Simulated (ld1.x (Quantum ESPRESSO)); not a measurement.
## Building the ultrasoft potential for Ta (LDA (PZ), scalar-relativistic).

Input for ld1.x (Quantum ESPRESSO) 7.5:

```
&input
   title='Ta', zed=73., rel=1, dft='PZ', iswitch=3,
   config='[Xe] 4f14 5d3 5f-2 6s2 6p0',
   nld=4, rlderiv=3.70, eminld=-2.0, emaxld=5.0, deld=0.02
 /
 &inputp
   pseudotype=3, tm=.true., lloc=-1, rcloc=3.25,
   nlcc=.true., new_core_ps=.true., rcore=1.40,
   which_augfun='PSQ', rmatch_augfun_nc=.true.,
   file_pseudopw='Ta.UPF', file_wfcaegen='ae.wfc', file_wfcncgen='nc.wfc', file_beta='beta', file_chi='chi', file_wfcusgen='us.wfc'
 /
7
6S  1  0   2.00   0.00  1.85  2.55  0.0
6S  1  0   0.00   1.35  1.85  2.55  0.0
6P  2  1   0.00   0.00  2.70  3.40  0.0
6P  2  1   0.00   2.05  2.70  3.40  0.0
5D  3  2   3.00   0.00  1.30  1.65  0.0
5D  3  2   0.00   0.95  1.30  1.65  0.0
5F  4  3  -2.00   0.30  2.85  3.40  0.0
 &test
   configts(1)='5d3 6s2 6p0'
 /
```

Command:

```bash
ld1.x < Ta.in > Ta.out
```

Output (shortened: banner, matrices, multipoles, cross overlaps and the repeated all-electron block are left out):

```
Program LD1 v.7.5

     !!!!!!!!!!!!!!!!!!! WARNING !!!!!!!!!!!!!!!!!!!!!!!
     Message from routine ld1_readin:
     US requires at least two energies per channel 5F
     !!!!!!!!!!!!!!!!!!!!!!!!!!!!!!!!!!!!!!!!!!!!!!!!!!!
     --------------------------- All-electron run ----------------------------

     Ta
     scalar relativistic calculation

     atomic number is 73.00
     dft =PZ   lsd =0 sic =0 latt =0  beta=0.20 tr2=1.0E-14
     Exchange-correlation= PZ
                           (   1   1   0   0   0   0   0)
     mesh =1273 r(mesh) = 100.43799 a.u. xmin = -7.00 dx = 0.01250
     1 Ry =  13.60569312 eV, c = 137.03599908

     n l     nl                  e(Ry)          e(Ha)          e(eV)
     1 0     1S 1( 2.00)     -4947.5413     -2473.7707    -67314.7290
     2 0     2S 1( 2.00)      -850.1251      -425.0626    -11566.5414
     2 1     2P 1( 6.00)      -745.2664      -372.6332    -10139.8659
     3 0     3S 1( 2.00)      -194.7102       -97.3551     -2649.1678
     3 1     3P 1( 6.00)      -163.5280       -81.7640     -2224.9112
     4 0     4S 1( 2.00)       -39.6484       -19.8242      -539.4444
     4 1     4P 1( 6.00)       -29.4150       -14.7075      -400.2117
     3 2     3D 1(10.00)      -127.0844       -63.5422     -1729.0709
     5 0     5S 1( 2.00)        -5.3793        -2.6896       -73.1890
     5 1     5P 1( 6.00)        -2.9075        -1.4537       -39.5579
     4 2     4D 1(10.00)       -16.3170        -8.1585      -222.0035
     4 3     4F 1(14.00)        -1.8323        -0.9162       -24.9300
     5 2     5D 1( 3.00)        -0.2782        -0.1391        -3.7851
     6 0     6S 1( 2.00)        -0.4131        -0.2065        -5.6204
     6 1     6P 1( 0.00)        -0.1089        -0.0545        -1.4821

     final scf error:  8.3E-15 reached in  30 iterations

     Etot =  -31190.698092 Ry,  -15595.349046 Ha, -424371.066528 eV

     Ekin =   34267.250156 Ry,   17133.625078 Ha,  466229.689789 eV
     Encl =  -77054.293783 Ry,  -38527.146891 Ha,-1048377.075014 eV
     Eh   =   12208.123594 Ry,    6104.061797 Ha,  166099.983223 eV
     Exc  =    -611.778059 Ry,    -305.889029 Ha,   -8323.664526 eV

     normalization and overlap integrals

     s(1S/1S) =  1.000000  <r> =   0.0187  <r2> =    0.0005  r(max) =   0.0116
     s(2S/2S) =  1.000000  <r> =   0.0790  <r2> =    0.0074  r(max) =   0.0670
     s(2P/2P) =  1.000000  <r> =   0.0706  <r2> =    0.0061  r(max) =   0.0549
     s(3S/3S) =  1.000000  <r> =   0.2050  <r2> =    0.0480  r(max) =   0.1891
     s(3P/3P) =  1.000000  <r> =   0.2050  <r2> =    0.0487  r(max) =   0.1868
     s(4S/4S) =  1.000000  <r> =   0.4590  <r2> =    0.2379  r(max) =   0.4315
     s(4P/4P) =  1.000000  <r> =   0.4880  <r2> =    0.2710  r(max) =   0.4480
     s(3D/3D) =  1.000000  <r> =   0.1857  <r2> =    0.0404  r(max) =   0.1510
     s(5S/5S) =  1.000000  <r> =   1.0994  <r2> =    1.3600  r(max) =   0.9847
     s(5P/5P) =  1.000000  <r> =   1.2943  <r2> =    1.9046  r(max) =   1.1298
     s(4D/4D) =  1.000000  <r> =   0.5233  <r2> =    0.3177  r(max) =   0.4593
     s(4F/4F) =  1.000000  <r> =   0.6394  <r2> =    0.5210  r(max) =   0.4424
     s(5D/5D) =  1.000000  <r> =   2.2477  <r2> =    6.2458  r(max) =   1.5833
     s(6S/6S) =  1.000000  <r> =   3.2782  <r2> =   12.2671  r(max) =   2.7443
     s(6P/6P) =  1.000000  <r> =   4.8420  <r2> =   27.3461  r(max) =   3.8944

     ------------------------ End of All-electron run ------------------------

     --------------------- Generating US pseudopotential ---------------------

      Generating local potential from pseudized AE potential:
      Matching radius rcloc =   3.2500

      Local pseudo, rcloc= 3.269 Estimated cut-off energy=     2.30 Ry

      Computing core charge for nlcc:

       r > 1.41 : true rho core
      Core charge pseudized with two Bessel functions
      Integrated core pseudo-charge :  17.80
      Wfc-us  6S rcutus= 2.546  Estimated cut-off energy=     6.64 Ry
      Wfc-us  6S rcutus= 2.546  Estimated cut-off energy=     9.43 Ry
      Wfc-us  6P rcutus= 3.437  Estimated cut-off energy=     6.19 Ry
      Wfc-us  6P rcutus= 3.437  Estimated cut-off energy=    11.87 Ry
      Wfc-us  5D rcutus= 1.665  Estimated cut-off energy=    40.19 Ry
      Wfc-us  5D rcutus= 1.665  Estimated cut-off energy=    42.94 Ry
      Wfc-us  5F rcutus= 3.437  Estimated cut-off energy=    12.04 Ry

      Problem with multipole  4  1:  4  1 l3=  2      0.0000567

     Q pseudized with Bessel functions
     Expected ecutrho=     281.4128 due to l1=  2   l2=  3

     ------------------- End of pseudopotential generation -------------------

     Computing logarithmic derivative in   3.68146
     Computing logarithmic derivative in   3.68146
     Computing the partial wave expansion
     R is outside the sphere for l=    0 j= 0.00
     R is outside the sphere for l=    0 j= 0.00
     R is outside the sphere for l=    1 j= 0.00
     R is outside the sphere for l=    1 j= 0.00
     R is outside the sphere for l=    2 j= 0.00
     R is outside the sphere for l=    2 j= 0.00
     R is outside the sphere for l=    3 j= 0.00

     ---------------------- Testing the pseudopotential ----------------------

     Ta
     scalar relativistic calculation

     atomic number is 73.00   valence charge is  5.00
     dft =PZ   lsd =0 sic =0 latt =0  beta=0.20 tr2=1.0E-14
     mesh =1273 r(mesh) = 100.43799 xmin = -7.00 dx = 0.01250

     n l     nl             e AE (Ry)        e PS (Ry)    De AE-PS (Ry)
     3 2     5D   1( 3.00)       -0.27820       -0.27820        0.00000
     1 0     6S   1( 2.00)       -0.41309       -0.41310        0.00000
     2 1     6P   1( 0.00)       -0.10893       -0.10893        0.00000

     eps = 1.7E-16  iter =  3

     Etot =  -31190.698092 Ry,  -15595.349046 Ha, -424371.066528 eV
     Etotps =   -41.362905 Ry,     -20.681453 Ha,    -562.770997 eV

     Ekin =       9.253605 Ry,       4.626802 Ha,     125.901703 eV
     Encl =     -19.391474 Ry,      -9.695737 Ha,    -263.834448 eV
     Ehrt =       8.573439 Ry,       4.286719 Ha,     116.647577 eV
     Ecxc =     -35.674867 Ry,     -17.837433 Ha,    -485.381287 eV
     (Ecc =     -31.520301 Ry,     -15.760150 Ha,    -428.855542 eV)
     Epseu=      -4.123608 Ry,      -2.061804 Ha,     -56.104541 eV

     ---------------------- End of pseudopotential test ----------------------
```

Generation and configuration tests took about 3.6 s on one core of a shared server CPU.

Transferability test of the new file with ld1.x, input:

```
&input
   title='Ta', zed=73., rel=1, dft='PZ', iswitch=2,
   config='[Xe] 4f14 5d3 5f-2 6s2 6p0'
 /
 &test
   file_pseudo='Ta.UPF', nconf=10,
   configts(1)='5d3 6s2 6p0',
   configts(2)='5d3 6s1 6p0',
   configts(3)='5d3 6s0 6p0',
   configts(4)='5d2 6s0 6p0',
   configts(5)='5d3 6s1.5 6p0',
   configts(6)='5d4 6s1 6p0',
   configts(7)='5d1 6s0 6p0',
   configts(8)='5d4 6s0 6p0',
   configts(9)='5d3 6s2 6p0', lsdts(9)=1,
   configts(10)='5d3 6s1 6p0', lsdts(10)=1
 /
```

```bash
ld1.x < Ta.test.in > Ta.test.out
```

Pseudopotential blocks of its output, shortened (energy terms left out; the distinct warnings before each block abridged to one line each):

```
     ---------------------- Testing the pseudopotential ----------------------

     n l     nl             e AE (Ry)        e PS (Ry)    De AE-PS (Ry)
     3 2     5D   1( 3.00)       -0.27820       -0.27820        0.00000
     1 0     6S   1( 2.00)       -0.41309       -0.41310        0.00000
     2 1     6P   1( 0.00)       -0.10893       -0.10893        0.00000

     eps = 1.8E-16  iter =  3

     Etot =  -31190.698092 Ry,  -15595.349046 Ha, -424371.066529 eV
     Etotps =   -41.362905 Ry,     -20.681453 Ha,    -562.770997 eV

     ---------------------- End of pseudopotential test ----------------------

          ---------------------- Testing the pseudopotential ----------------------

     n l     nl             e AE (Ry)        e PS (Ry)    De AE-PS (Ry)
     3 2     5D   1( 3.00)       -0.79084       -0.79158        0.00075
     1 0     6S   1( 1.00)       -0.87565       -0.87709        0.00144
     2 1     6P   1( 0.00)       -0.49896       -0.49929        0.00033

     eps = 3.3E-16  iter =  7

     Etot =  -31190.058534 Ry,  -15595.029267 Ha, -424362.364899 eV
     Etotps =   -40.722582 Ry,     -20.361291 Ha,    -554.058950 eV
     dEtot_ae =       0.639558 Ry
     dEtot_ps =       0.640324 Ry,   Delta E=      -0.000766 Ry

     ---------------------- End of pseudopotential test ----------------------

          ---------------------- Testing the pseudopotential ----------------------

     n l     nl             e AE (Ry)        e PS (Ry)    De AE-PS (Ry)
     3 2     5D   1( 3.00)       -1.36942       -1.37548        0.00607  !
     1 0     6S   1( 0.00)       -1.37982       -1.38660        0.00678  !
     2 1     6P   1( 0.00)       -0.93318       -0.93561        0.00243

     eps = 6.6E-15  iter =  6

     Etot =  -31188.933361 Ry,  -15594.466681 Ha, -424347.056147 eV
     Etotps =   -39.593459 Ry,     -19.796730 Ha,    -538.696456 eV
     dEtot_ae =       1.764730 Ry
     dEtot_ps =       1.769446 Ry,   Delta E=      -0.004716 Ry

     ---------------------- End of pseudopotential test ----------------------

          ---------------------- Testing the pseudopotential ----------------------

     n l     nl             e AE (Ry)        e PS (Ry)    De AE-PS (Ry)
     3 2     5D   1( 2.00)       -2.16480       -2.19875        0.03395  !
     1 0     6S   1( 0.00)       -2.01785       -2.04161        0.02376  !
     2 1     6P   1( 0.00)       -1.48196       -1.49485        0.01288  !

     eps = 2.0E-15  iter =  5

     Etot =  -31187.174739 Ry,  -15593.587370 Ha, -424323.128874 eV
     Etotps =   -37.816383 Ry,     -18.908191 Ha,    -514.518098 eV
     dEtot_ae =       3.523353 Ry
     dEtot_ps =       3.546523 Ry,   Delta E=      -0.023170 Ry

     ---------------------- End of pseudopotential test ----------------------

          ---------------------- Testing the pseudopotential ----------------------

     n l     nl             e AE (Ry)        e PS (Ry)    De AE-PS (Ry)
     3 2     5D   1( 3.00)       -0.52481       -0.52486        0.00004
     1 0     6S   1( 1.50)       -0.63749       -0.63794        0.00045
     2 1     6P   1( 0.00)       -0.29589       -0.29594        0.00005

     eps = 8.3E-15  iter =  9

     Etot =  -31190.436187 Ry,  -15595.218093 Ha, -424367.503127 eV
     Etotps =   -41.100802 Ry,     -20.550401 Ha,    -559.204905 eV
     dEtot_ae =       0.261905 Ry
     dEtot_ps =       0.262103 Ry,   Delta E=      -0.000198 Ry

     ---------------------- End of pseudopotential test ----------------------

          ---------------------- Testing the pseudopotential ----------------------

     n l     nl             e AE (Ry)        e PS (Ry)    De AE-PS (Ry)
     3 2     5D   1( 4.00)       -0.20834       -0.20668       -0.00166
     1 0     6S   1( 1.00)       -0.37965       -0.38117        0.00153
     2 1     6P   1( 0.00)       -0.09665       -0.09746        0.00081

     eps = 6.6E-15  iter = 27

     Etot =  -31190.544299 Ry,  -15595.272149 Ha, -424368.974068 eV
     Etotps =   -41.207072 Ry,     -20.603536 Ha,    -560.650777 eV
     dEtot_ae =       0.153793 Ry
     dEtot_ps =       0.155833 Ry,   Delta E=      -0.002040 Ry

     ---------------------- End of pseudopotential test ----------------------

          Warning: n=3, l=2 expected 0 nodes, found 1
     ---------------------- Testing the pseudopotential ----------------------

     n l     nl             e AE (Ry)        e PS (Ry)    De AE-PS (Ry)
     3 2     5D   1( 1.00)       -3.04770       -3.13250        0.08480  !
     1 0     6S   1( 0.00)       -2.71353       -2.77492        0.06138  !
     2 1     6P   1( 0.00)       -2.09105       -2.13753        0.04648  !

     eps = 5.1E-16  iter =  5

     Etot =  -31184.575545 Ry,  -15592.287772 Ha, -424287.765035 eV
     Etotps =   -35.159201 Ry,     -17.579601 Ha,    -478.365302 eV
     dEtot_ae =       6.122547 Ry
     dEtot_ps =       6.203704 Ry,   Delta E=      -0.081157 Ry

     ---------------------- End of pseudopotential test ----------------------

          ---------------------- Testing the pseudopotential ----------------------

     n l     nl             e AE (Ry)        e PS (Ry)    De AE-PS (Ry)
     3 2     5D   1( 4.00)       -0.68748       -0.68486       -0.00262
     1 0     6S   1( 0.00)       -0.81685       -0.81959        0.00274
     2 1     6P   1( 0.00)       -0.46114       -0.46240        0.00126

     eps = 8.4E-16  iter =  7

     Etot =  -31189.950889 Ry,  -15594.975445 Ha, -424360.900318 eV
     Etotps =   -40.611449 Ry,     -20.305724 Ha,    -552.546909 eV
     dEtot_ae =       0.747203 Ry
     dEtot_ps =       0.751457 Ry,   Delta E=      -0.004254 Ry

     ---------------------- End of pseudopotential test ----------------------
```

The test run then stopped with an error in chargeps: “negative rho”.
